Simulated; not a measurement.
Saddle point of C2H4BrF, closed shell (C₂H₄BrF (CC(F)Br) → C₂H₃F (C=CF) + HBr; bonds formed: Br1–H8; bonds broken: Br1–C2, C5–H8), PBE0-D4/def2-TZVP structure:

```xyz
8
angstrom
Br -1.6979 -1.1631 1.3188
C -0.1749 -0.0062 -0.7905
H -0.2827 -0.9918 -1.2298
F -0.9729 0.8766 -1.2804
C 0.7231 0.3337 0.2197
H 0.8565 1.3924 0.4147
H 1.5997 -0.3034 0.2924
H -0.0508 -0.1380 1.0552
```

Energies are electronic, without zero-point energy. Barriers and step energies count from the start structure reached by relaxing down the imaginary mode; all methods use the PBE0-D4 structures, on which another method's saddle can fall below an end. Computed with an electronic-structure code (basis: def2-TZVPP, with def2-QZVPP for the basis limit); correlated methods freeze the cores. Filled d shells of the heavier atoms are correlated. The def2 sets are not built for correlating such inner shells, so the correlated values are less sure here. B3LYP uses VWN-RPA correlation. Extrapolation: Hartree–Fock as exp(−7.88 √X), correlation as X^−2.97.

```csv
method,barrier (eV),step energy (eV)
SPW92,1.990,1.106
PBE-D4,1.996,0.909
BLYP-D4,1.926,0.733
r2SCAN-D4,?,0.959
B97M-V,2.201,0.894
PBE0-D4,2.265,1.001
B3LYP-D4,?,0.823
r2SCAN0-D4,2.306,1.021
BHLYP-D4,2.415,0.922
CAM-B3LYP-D4,?,0.886
wB97X-V,2.488,1.014
wB97M-V,2.391,0.928
B2PLYP,2.307,0.855
PBE-QIDH,2.496,1.058
RPA on PBE,2.439,0.892
HF,2.529,0.798
MP2,2.607,0.978
CCSD,2.614,0.892
CCSD(T),2.524,0.888
```

Problem. Fill in the withheld barriers. (To be estimated.)

Solution. Computed: CAM-B3LYP-D4 2.347; B3LYP-D4 2.155; r2SCAN-D4 2.107 eV. Each is the energy of the saddle less that of the start structure, by the same method.

For comparison, the barrier by CCSD(T) at an estimated basis limit (MP2 extrapolated from triple and quadruple zeta, plus CCSD(T) − MP2 in triple zeta) is 2.489 eV.

T1 diagnostic: at most 0.022.

For scale, one of the runs: CCSD(T)/def2-TZVPP, 197 basis functions, launched by `dft run in.yaml --threads 4 --pin off --events-out ev --progress --plain --max-ram 9574MiB`. The run took 75 s on 4 CPU threads of an Arm Neoverse V2 (shared host), with 2.6 GiB of host memory at its peak.
